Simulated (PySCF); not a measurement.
C2H3O2, charge -1. Atoms are numbered in the order given.

```xyz
7

C     -1.3351    -0.1565    -0.0089
C      0.2059     0.0177     0.0003
O      0.8850    -1.0290    -0.0935
O      0.6052     1.1997     0.1030
H     -1.7554     0.2479     0.9256
H     -1.6240    -1.2119    -0.1156
H     -1.7672     0.4310    -0.8345
```
Charge -1, spin multiplicity 1.

The structure is a stationary point at PBE0-D3(BJ)/def2-SVPD.

Method: PySCF with PBE/def2-TZVPD.

Atomic charges (e):

```
atom  meta-Löwdin    IAO
----  -----------  -----
C1          -0.43  -0.52
C2           0.46   0.48
O3          -0.65  -0.67
O4          -0.66  -0.67
H5           0.10   0.13
H6           0.09   0.12
H7           0.10   0.13
```
